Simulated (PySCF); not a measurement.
Isomers of C6H8N2OSi.

All values: PBE0/def2-SVPD (PySCF) at PBE0-D3(BJ)/def2-SVP geometries, gas phase, one conformer each. Core orbitals are frozen in the response; Δα² is half the sum of the squared differences of the principal polarisabilities.

**Question.** Rank by HOMO–LUMO gap, highest first.
A. `[CH:1]#[C:2][SiH2:3][n:4]1[cH:5][n:6][cH:7][c:8]1[O:9][CH3:10]` with C2–Si3–N4–C5 0°, C7–C8–O9–C10 1°
B. `[CH:1]#[C:2][Si@H:3]([O:4][CH3:5])[n:6]1[cH:7][cH:8][n:9][cH:10]1` with C2–Si3–O4–C5 35°, C2–Si3–N6–C7 50°
C. `[CH:1]#[C:2][c:3]1[cH:4][n:5]([SiH2:6][O:7][CH3:8])[cH:9][n:10]1` with C4–N5–Si6–O7 178°, N5–Si6–O7–C8 178°
D. `[CH:1]#[C:2][c:3]1[c:4]([O:5][SiH3:6])[cH:7][n:8][n:9]1[CH3:10]` with C3–C4–O5–Si6 -177°
E. `[N:1]#[C:2][C:3]1([C:4]#[N:5])[CH2:6][O:7][CH2:8][CH2:9][SiH2:10]1` with C2–C3–C6–O7 56°, C3–C6–O7–C8 75°, C6–O7–C8–C9 -71°, O7–C8–C9–Si10 56°

**Answer.** E (7.96 eV), C (6.09 eV), B (5.92 eV), D (5.73 eV), A (5.38 eV).

**Question.** Rank by vertical ionisation energy (ΔSCF), lowest first.
A. `[CH:1]#[C:2][Si@H:3]([O:4][CH3:5])[n:6]1[cH:7][cH:8][n:9][cH:10]1` with C2–Si3–O4–C5 35°, C2–Si3–N6–C7 50°
B. `[CH:1]#[C:2][c:3]1[c:4]([O:5][SiH3:6])[cH:7][n:8][n:9]1[CH3:10]` with C3–C4–O5–Si6 -177°
C. `[CH:1]#[C:2][c:3]1[cH:4][n:5]([SiH2:6][O:7][CH3:8])[cH:9][n:10]1` with C4–N5–Si6–O7 178°, N5–Si6–O7–C8 178°
D. `[CH:1]#[C:2][SiH2:3][n:4]1[cH:5][n:6][cH:7][c:8]1[O:9][CH3:10]` with C2–Si3–N4–C5 0°, C7–C8–O9–C10 1°
E. `[N:1]#[C:2][C:3]1([C:4]#[N:5])[CH2:6][O:7][CH2:8][CH2:9][SiH2:10]1` with C2–C3–C6–O7 56°, C3–C6–O7–C8 75°, C6–O7–C8–C9 -71°, O7–C8–C9–Si10 56°

**Answer.** D (7.93 eV), B (8.09 eV), C (8.22 eV), A (8.68 eV), E (10.20 eV).

**Question.** Rank by polarisability anisotropy Δα, lowest first.
A. `[CH:1]#[C:2][c:3]1[c:4]([O:5][SiH3:6])[cH:7][n:8][n:9]1[CH3:10]` with C3–C4–O5–Si6 -177°
B. `[CH:1]#[C:2][SiH2:3][n:4]1[cH:5][n:6][cH:7][c:8]1[O:9][CH3:10]` with C2–Si3–N4–C5 0°, C7–C8–O9–C10 1°
C. `[CH:1]#[C:2][Si@H:3]([O:4][CH3:5])[n:6]1[cH:7][cH:8][n:9][cH:10]1` with C2–Si3–O4–C5 35°, C2–Si3–N6–C7 50°
D. `[N:1]#[C:2][C:3]1([C:4]#[N:5])[CH2:6][O:7][CH2:8][CH2:9][SiH2:10]1` with C2–C3–C6–O7 56°, C3–C6–O7–C8 75°, C6–O7–C8–C9 -71°, O7–C8–C9–Si10 56°
E. `[CH:1]#[C:2][c:3]1[cH:4][n:5]([SiH2:6][O:7][CH3:8])[cH:9][n:10]1` with C4–N5–Si6–O7 178°, N5–Si6–O7–C8 178°

**Answer.** D (3.05 Å³), C (5.38 Å³), B (9.27 Å³), A (10.07 Å³), E (13.32 Å³).

All values together:

```
               SMILES  μ (D)  HOMO (eV)  LUMO (eV)  α (Å³)  Δα (Å³)  ΔSCF removal energy (eV)
 C#Cc1cn([SiH2]OC)cn1   5.45      -6.44      -0.36   17.18    13.32                      8.22
   C#C[SiH2]n1cncc1OC   2.97      -6.07      -0.69   16.36     9.27                      7.93
N#CC1(C#N)COCC[SiH2]1   5.72      -8.47      -0.51   15.33     3.05                     10.20
 C#C[Si@H](OC)n1ccnc1   5.05      -6.71      -0.79   15.91     5.38                      8.68
 C#Cc1c(O[SiH3])cnn1C   0.82      -6.41      -0.68   17.51    10.07                      8.09
```

Conformers: `[CH:1]#[C:2][c:3]1[cH:4][n:5]([SiH2:6][O:7][CH3:8])[cH:9][n:10]1` with C4–N5–Si6–O7 178°, N5–Si6–O7–C8 178°; `[CH:1]#[C:2][SiH2:3][n:4]1[cH:5][n:6][cH:7][c:8]1[O:9][CH3:10]` with C2–Si3–N4–C5 0°, C7–C8–O9–C10 1°; `[N:1]#[C:2][C:3]1([C:4]#[N:5])[CH2:6][O:7][CH2:8][CH2:9][SiH2:10]1` with C2–C3–C6–O7 56°, C3–C6–O7–C8 75°, C6–O7–C8–C9 -71°, O7–C8–C9–Si10 56°; `[CH:1]#[C:2][Si@H:3]([O:4][CH3:5])[n:6]1[cH:7][cH:8][n:9][cH:10]1` with C2–Si3–O4–C5 35°, C2–Si3–N6–C7 50°; `[CH:1]#[C:2][c:3]1[c:4]([O:5][SiH3:6])[cH:7][n:8][n:9]1[CH3:10]` with C3–C4–O5–Si6 -177°.

**Question.** By how much does the ΔSCF value exceed −ε(HOMO) over the species that have both?

**Answer.** By 1.68 to 1.97 eV, 1.80 eV on average, over 5 species.

Cost: 5 timed runs behind this (TDDFT PBE0/def2-SVPD; inputs of 18 atoms) took 3.6 to 15 min of wall time each (median 6.8 min), on one thread of Arm Neoverse N1 or Intel Xeon at 2.7 GHz. The hosts were shared, so the times are rough.
